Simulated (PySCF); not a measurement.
C4H13NSi, SMILES CCN[C@H](C)[SiH3]. Atoms are numbered in the order given.

```xyz
19

C     -2.8338    -0.2452     0.7191
C     -1.3604    -0.5958     0.5507
N     -0.7935     0.1026    -0.5938
C      0.6531    -0.0049    -0.8011
C      1.2224    -1.4338    -0.8408
Si     1.5708     1.1533     0.4115
H     -3.2658    -0.7530     1.5956
H     -2.9605     0.8415     0.8393
H     -3.4170    -0.5553    -0.1649
H     -0.8050    -0.2881     1.4527
H     -1.2517    -1.7011     0.4931
H     -1.2880    -0.1793    -1.4406
H      0.8529     0.4627    -1.7830
H      2.2855    -1.4296    -1.1299
H      1.1480    -1.9368     0.1367
H      0.6760    -2.0521    -1.5746
H      1.3561     0.7587     1.8357
H      3.0404     1.0888     0.1426
H      1.1054     2.5566     0.2252
```

Coordinates come from a B3LYP-D3(BJ)/def2-SVP optimisation. The structure was generated by enumeration; whether it is a known compound was not checked. The values are those of a single conformer.

The numbers are results of B3LYP/def2-TZVP in PySCF, not measurements.

ESP charges are fitted to the potential on shells at 1.4 to 2.0 van der Waals radii. Atomic charges (e):

```json
[
 {"atom": "C1", "Mulliken": "-0.32", "IAO": "-0.40", "meta-Löwdin": "-0.32", "Löwdin": "-0.31", "ESP fit": "-0.55"},
 {"atom": "C2", "Mulliken": "-0.08", "IAO": "-0.13", "meta-Löwdin": "-0.08", "Löwdin": "-0.34", "ESP fit": "0.55"},
 {"atom": "N3", "Mulliken": "-0.33", "IAO": "-0.42", "meta-Löwdin": "-0.37", "Löwdin": "-0.01", "ESP fit": "-0.85"},
 {"atom": "C4", "Mulliken": "-0.05", "IAO": "-0.26", "meta-Löwdin": "-0.19", "Löwdin": "-0.46", "ESP fit": "0.35"},
 {"atom": "C5", "Mulliken": "-0.35", "IAO": "-0.42", "meta-Löwdin": "-0.34", "Löwdin": "-0.32", "ESP fit": "-0.49"},
 {"atom": "Si6", "Mulliken": "0.24", "IAO": "0.63", "meta-Löwdin": "0.49", "Löwdin": "0.30", "ESP fit": "0.14"},
 {"atom": "H7", "Mulliken": "0.10", "IAO": "0.14", "meta-Löwdin": "0.11", "Löwdin": "0.12", "ESP fit": "0.11"},
 {"atom": "H8", "Mulliken": "0.11", "IAO": "0.14", "meta-Löwdin": "0.11", "Löwdin": "0.12", "ESP fit": "0.15"},
 {"atom": "H9", "Mulliken": "0.10", "IAO": "0.13", "meta-Löwdin": "0.10", "Löwdin": "0.12", "ESP fit": "0.13"},
 {"atom": "H10", "Mulliken": "0.10", "IAO": "0.13", "meta-Löwdin": "0.10", "Löwdin": "0.13", "ESP fit": "-0.02"},
 {"atom": "H11", "Mulliken": "0.08", "IAO": "0.10", "meta-Löwdin": "0.07", "Löwdin": "0.11", "ESP fit": "-0.06"},
 {"atom": "H12", "Mulliken": "0.17", "IAO": "0.23", "meta-Löwdin": "0.20", "Löwdin": "0.16", "ESP fit": "0.34"},
 {"atom": "H13", "Mulliken": "0.08", "IAO": "0.14", "meta-Löwdin": "0.11", "Löwdin": "0.15", "ESP fit": "0.04"},
 {"atom": "H14", "Mulliken": "0.12", "IAO": "0.14", "meta-Löwdin": "0.11", "Löwdin": "0.12", "ESP fit": "0.12"},
 {"atom": "H15", "Mulliken": "0.12", "IAO": "0.13", "meta-Löwdin": "0.10", "Löwdin": "0.12", "ESP fit": "0.12"},
 {"atom": "H16", "Mulliken": "0.10", "IAO": "0.13", "meta-Löwdin": "0.10", "Löwdin": "0.12", "ESP fit": "0.12"},
 {"atom": "H17", "Mulliken": "-0.06", "IAO": "-0.14", "meta-Löwdin": "-0.11", "Löwdin": "-0.05", "ESP fit": "-0.05"},
 {"atom": "H18", "Mulliken": "-0.07", "IAO": "-0.14", "meta-Löwdin": "-0.11", "Löwdin": "-0.04", "ESP fit": "-0.08"},
 {"atom": "H19", "Mulliken": "-0.05", "IAO": "-0.13", "meta-Löwdin": "-0.10", "Löwdin": "-0.04", "ESP fit": "-0.05"}
]
```

Computed Mayer and Wiberg (Löwdin basis) orders of the bonds:
| bond | Mayer | Wiberg |
|---|---|---|
| C1–C2 | 0.98 | 1.31 |
| C2–N3 | 0.98 | 1.35 |
| N3–C4 | 0.98 | 1.33 |
| C4–C5 | 0.92 | 1.26 |
| C4–Si6 | 0.97 | 1.08 |
| C1–H7 | 0.97 | 0.91 |
| C1–H8 | 0.97 | 0.91 |
| C1–H9 | 0.97 | 0.91 |
| C2–H10 | 0.95 | 0.85 |
| C2–H11 | 0.95 | 0.86 |
| N3–H12 | 0.92 | 0.88 |
| C4–H13 | 0.94 | 0.80 |
| C5–H14 | 0.97 | 0.90 |
| C5–H15 | 0.97 | 0.91 |
| C5–H16 | 0.97 | 0.90 |
| Si6–H17 | 0.94 | 0.95 |
| Si6–H18 | 0.94 | 0.95 |
| Si6–H19 | 0.96 | 0.95 |
